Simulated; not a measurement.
# Which method gave which barrier?

Saddle point of C₂H₁₁NSi, closed shell (CH₆Si ([CH3][SiH3]) + CH₅N ([CH3][NH2]) → C₂H₉NSi (CN[SiH2]C) + H₂; bonds formed: Si1–N7, H2–H6; bonds broken: Si1–H2, H6–N7), PBE0-D4/def2-TZVP structure:

```csv
atom,x (Å),y (Å),z (Å)
Si1,-0.5921,-0.4654,0.3729
H2,0.6055,0.5515,1.4969
H3,-1.2545,-1.1650,-0.8037
H4,-0.1110,-1.6282,1.1582
C5,-1.9473,0.6497,1.0162
H6,0.9276,0.7980,0.4008
N7,0.7135,0.3612,-0.6846
C8,1.7809,-0.5139,-1.1596
H9,-2.9343,0.2622,0.7510
H10,-1.8453,1.6427,0.5683
H11,-1.8699,0.7751,2.0960
H12,0.3425,0.9595,-1.4165
H13,1.3872,-1.3253,-1.7765
H14,2.5214,0.0466,-1.7318
H15,2.2759,-0.9485,-0.2875
```

Basis: def2-TZVPP, with def2-QZVPP for the basis limit; cores frozen in the correlated methods. Extrapolation: Hartree–Fock as exp(−7.88 √X), correlation as X^−2.97. Four methods, as single points on the PBE0-D4 structures, gave these electronic barriers from the start structure: 1.519, 1.627, 1.805, 2.484 eV.

Problem. The methods were, in alphabetical order, HF, MP2, PBE-D4, r2SCAN-D4. Which gave which? (A judgement: the text doesn't fix the answer.)

Solution. Computed: PBE-D4 1.519; r2SCAN-D4 1.627; MP2 1.805; HF 2.484 eV. For comparison, CCSD(T) at an estimated basis limit (MP2 extrapolated from triple and quadruple zeta, plus CCSD(T) − MP2 in triple zeta) gives 1.842 eV.

No T1 diagnostic of these runs exceeds 0.011.

Labels in which every atom is bracketed show which atoms are joined, not bond orders.

For scale, one of the runs: CCSD(T)/def2-TZVPP, 289 basis functions, launched by `dft run in.yaml --threads 8 --pin off --events-out ev --progress --plain --max-ram 19148MiB`. The run took 2.3 min on 8 CPU threads of an Intel Xeon (shared host), with 9 GiB of host memory at its peak.
